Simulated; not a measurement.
I3+, 50 electrons, occupied as [Kr] 4d10 5s1 5p2 5d1 (not the ground configuration). All-electron calculation, Dirac Kohn-Sham, PBE, spin-unpolarised, spherical densities, point nucleus; open shells fill j = l - 1/2 first. Program: a radial shooting solver on a logarithmic mesh with Libxc functionals.

Radial electron density D(r) = 4 pi r^2 rho(r):

r (bohr),D(r) (e/bohr)
0.001092,2.294
0.001261,2.939
0.001468,3.805
0.001695,4.844
0.001957,6.143
0.002261,7.758
0.002632,9.871
0.003039,12.33
0.00351,15.29
0.004054,18.83
0.004681,22.97
0.00545,28.03
0.006294,33.43
0.007269,39.34
0.008395,45.58
0.009773,52.21
0.01129,58.16
0.01303,63.32
0.01505,67.23
0.01739,69.45
0.02024,69.75
0.02337,68.20
0.02699,65.44
0.03117,62.51
0.03629,60.72
0.04191,61.60
0.04841,65.71
0.0559,72.63
0.06456,80.61
0.07516,87.15
0.0868,88.76
0.1002,84.70
0.1158,76.43
0.1348,67.43
0.1557,63.20
0.1798,65.17
0.2076,70.92
0.2398,74.64
0.2791,70.43
0.3223,57.86
0.3723,41.80
0.4299,29.22
0.5005,24.17
0.578,25.64
0.6675,28.08
0.7709,27.31
0.8903,22.63
1.036,15.81
1.197,10.11
1.382,6.337
1.597,4.264
1.859,3.094
2.147,2.314
2.479,1.614
2.863,1.009
3.306,0.5591
3.849,0.2628
4.445,0.1114
5.134,0.03944
5.929,0.01099
6.902,0.002063
7.971,0.0002939

D(r) has 4 maxima, at r = 0.0191, 0.0841, 0.242, 0.700 bohr, and minima at 0.0375, 0.159, 0.513 bohr, inside which lie 2.03, 11.20, 29.03 electrons.

The run behind this needed 0.2 s of wall time on one thread (processor not recorded).
